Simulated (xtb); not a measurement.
xtb input (GFN-FF):

```bash
xtb mol.xyz --gfnff --opt tight --chrg 0 --uhf 0
```
mol.xyz:
```
4

Y     -0.00000000     0.00000000    -0.00000000
F     -1.70518242    -1.06083009     0.07106444
F     -0.00203675     1.85472174    -0.77334392
F      1.70721917    -0.79389166     0.70227948
```

Output:

```
           -------------------------------------------------
          |                Calculation Setup                |
           -------------------------------------------------

          ==================== Thresholds ====================
          CN  :   150.00000
          rep :   500.00000
          disp:  2500.00000
          HB1 :   250.00000
          HB2 :   450.00000

          Pauling EN used:
          Z : 9  EN :  3.98
          Z :39  EN :  1.22
          electric field strengths (au): 0.000

           -------------------------------------------------
          |           Force Field Initialization            |
           -------------------------------------------------

          distances ...
          ----------------------------------------
          generating topology and atomic info file ...
          pair mat ...
          computing topology distances matrix with Floyd-Warshall algo ...
          making topology EEQ charges ...
          #fragments for EEQ constrain: 1
          ----------------------------------------
          generating topology and atomic info file ...
          pair mat ...
          computing topology distances matrix with Floyd-Warshall algo ...
          making topology EEQ charges ...
          #fragments for EEQ constrain: 1
          rings ...
          # BATM   0
          # H in HB   0
          doing iterative Hueckel for 3 subsystem(s) ...

  atom   neighbors  erfCN metchar sp-hybrid imet pi  qest     coordinates
    1  Y       3    2.79   0.01         2    2    0   0.541   -0.000000    0.000000   -0.000000
    2  F       1    0.98   0.00         0    0    0  -0.180   -3.222328   -2.004678    0.134292
    3  F       1    0.98   0.00         0    0    0  -0.180   -0.003849    3.504916   -1.461408
    4  F       1    0.98   0.00         0    0    0  -0.180    3.226177   -1.500238    1.327116

          #atoms :   4
          #bonds :   3
          #angl  :   3
          #tors  :   0
          #nmol  :   1
          #optfrag :   1
           -------------------------------------------------
          |                   G F N - F F                   |
          |          A general generic force-field          |
          |                  Version 1.0.3                  |
           -------------------------------------------------
          Number of HB bonds (bound hydrogen)     0
          Number of HB bonds (unbound hydrogen)   0
          Number of XB bonds                      0

 E+G (total)                   0 d,  0 h,  0 min,  0.000 sec
[...]
   gradient norm :     0.0000038 Eh/α   predicted    -0.2918752E-09 (  32.87%)
   displ. norm   :     0.0000377 α      lambda       -0.9787005E-09
   maximum displ.:     0.0000377 α      in ANC's #4, #6, #3, ...

   *** GEOMETRY OPTIMIZATION CONVERGED AFTER 4 ITERATIONS ***

------------------------------------------------------------------------
 total energy gain   :        -0.0001277 Eh       -0.0801 kcal/mol
 total RMSD          :         0.0250097 a0        0.0132 Å
 total power (kW/mol):        -0.0838122 (step) -241.6424 (real)
------------------------------------------------------------------------

 ANCopt (total)                0 d,  0 h,  0 min,  0.001 sec
 optimizer setup                ...        0 min,  0.000 sec ( 10.046%)
 model hessian                  ...        0 min,  0.000 sec ( 17.979%)
 ANC generation                 ...        0 min,  0.000 sec ( 15.023%)
 coordinate transformation      ...        0 min,  0.000 sec (  2.202%)
 single point calculation       ...        0 min,  0.000 sec ( 15.267%)
 optimization log               ...        0 min,  0.000 sec ( 10.786%)
 hessian update                 ...        0 min,  0.000 sec (  0.822%)
 rational function              ...        0 min,  0.000 sec ( 13.955%)

================
 final structure:
================
4
 xtb: 6.7.1
Y            0.00000000011844       -0.00000000209774       -0.00000000003063
F           -1.71815015225283       -1.06889759199601        0.07160487837297
F           -0.00205223773648        1.86882670507973       -0.77922511906983
F            1.72020238987087       -0.79992912098598        0.70762024072748

 Bond Distances (Angstroems)
 ---------------------------
Y1-F2=2.0248         Y1-F3=2.0248         Y1-F4=2.0248         F2-Y1=2.0248         F3-Y1=2.0248         F4-Y1=2.0248
 Y  F  Rav=2.0248 sigma=0.0000  Rmin=2.0248  Rmax=2.0248     3

 selected bond angles (degree)
 --------------------
F3-Y1-F2=120.00                F4-Y1-F2=120.00                F4-Y1-F3=120.00

 selected dihedral angles (degree)
 ---------------------------------

           -------------------------------------------------
          |                Final Singlepoint                |
           -------------------------------------------------
         :::::::::::::::::::::::::::::::::::::::::::::::::::::
         ::                     SUMMARY                     ::
         :::::::::::::::::::::::::::::::::::::::::::::::::::::
         :: total energy              -0.756966050623 Eh    ::
         :: gradient norm              0.000003848196 Eh/a0 ::
         ::.................................................::
         :: bond energy               -0.560583442283 Eh    ::
         :: angle energy               0.000000000000 Eh    ::
         :: torsion energy             0.000000000000 Eh    ::
         :: repulsion energy           0.002474044387 Eh    ::
         :: electrostat energy        -0.198096130988 Eh    ::
         :: dispersion energy         -0.000760521740 Eh    ::
         :: HB energy                  0.000000000000 Eh    ::
         :: XB energy                  0.000000000000 Eh    ::
         :: bonded atm energy          0.000000000000 Eh    ::
         :: external energy            0.000000000000 Eh    ::
         :: add. restraining           0.000000000000 Eh    ::
         :: total charge               0.000000000000 e     ::
         :::::::::::::::::::::::::::::::::::::::::::::::::::::

           -------------------------------------------------
          |                Property Printout                |
           -------------------------------------------------

molecular dipole:
                 x           y           z       tot (Debye)
 q only:        0.000       0.000       0.000       0.000
           -------------------------------------------------
          |                Geometry Summary                 |
           -------------------------------------------------

      molecular mass/u    :      145.9010498
   center of mass at/Å    :        0.0000000      -0.0000000      -0.0000000
  moments of inertia/u·Å² :        0.1168319E+03   0.1168319E+03   0.2336638E+03
rotational constants/cm⁻¹ :        0.1442896E+00   0.1442896E+00   0.7214481E-01

 * 3 selected distances

     #   Z          #   Z                                           value/Å
     1  39 Y        2   9 F                                       2.0247741 (max)
     1  39 Y        3   9 F                                       2.0247741 (min)
     1  39 Y        4   9 F                                       2.0247741

 * 1 distinct bonds (by element types)

   Z      Z             #   av. dist./Å        max./Å        min./Å
   9 F   39 Y           3     2.0247741     2.0247741     2.0247741

optimized geometry written to: xtbopt.xyz

           -------------------------------------------------
          | TOTAL ENERGY               -0.756966050623 Eh   |
          | GRADIENT NORM               0.000003848196 Eh/α |
           -------------------------------------------------
########################################################################
[WARNING] Runtime exception occurred
-1- gfnff_setup: Could not read topology file.
########################################################################

------------------------------------------------------------------------
------------------------------------------------------------------------
 total:
 SCF:
Note: The following floating-point exceptions are signalling: IEEE_UNDERFLOW_FLAG IEEE_DENORMAL
normal termination of xtb
 ANC optimizer:
```
